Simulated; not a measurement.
Isoelectronic series with 16 electrons, all held in the configuration [Ne] 3s2 3p4, which need not be the ground one along the series. All-electron calculation, scalar-relativistic Kohn-Sham, PBE, spin-polarised, spherical densities, point nucleus; open shells are filled with parallel spins first (spin-orbit coupling, left out, can overturn this in heavy ions). Program: a radial shooting solver on a logarithmic mesh with Libxc functionals. Total energies (hartree) and mean radii <r> (bohr):

| ion | E (hartree) | 3p down | 3p up | 3s down |
|---|---|---|---|---|
| S | -399.07715 | 2.119 | 2.043 | 1.702 |
| Sc5+ | -756.34348 | 1.058 | 1.050 | 1.012 |
| Fe10+ | -1233.66698 | 0.7300 | 0.7270 | 0.7254 |
| Ga15+ | -1832.58202 | 0.5599 | 0.5583 | 0.5661 |
| Kr20+ | -2555.29526 | 0.4544 | 0.4534 | 0.4638 |
| Nb25+ | -3404.58154 | 0.3823 | 0.3816 | 0.3922 |
| Pd30+ | -4383.81136 | 0.3297 | 0.3292 | 0.3391 |
| Sb35+ | -5497.01490 | 0.2895 | 0.2891 | 0.2980 |
| Ba40+ | -6748.9728 | 0.2578 | 0.2575 | 0.2652 |
| Pm45+ | -8145.3372 | 0.2321 | 0.2318 | 0.2383 |
| Dy50+ | -9692.7908 | 0.2108 | 0.2106 | 0.2158 |
| Lu55+ | -11399.2592 | 0.1928 | 0.1926 | 0.1966 |
| Os60+ | -13274.1962 | 0.1774 | 0.1773 | 0.1801 |
| Tl65+ | -15328.9761 | 0.1641 | 0.1640 | 0.1655 |
| Rn70+ | -17577.4448 | 0.1525 | 0.1524 | 0.1526 |
| Pa75+ | -20036.7172 | 0.1422 | 0.1421 | 0.1410 |
| Cm80+ | -22728.3694 | 0.1330 | 0.1329 | 0.1305 |
| Md85+ | -25680.3004 | 0.1248 | 0.1247 | 0.1209 |
| Sg90+ | -28929.7922 | 0.1173 | 0.1173 | 0.1120 |
| Rg95+ | -32528.8856 | 0.1106 | 0.1105 | 0.1036 |
| Lv100+ | -36554.6846 | 0.1044 | 0.1044 | 0.09554 |

Cost: 21 timed runs behind this took 0.17 to 5.8 s of wall time each (median 0.19 s), on one thread of Arm Neoverse N1. The hosts were shared with other jobs, which can slow a run.
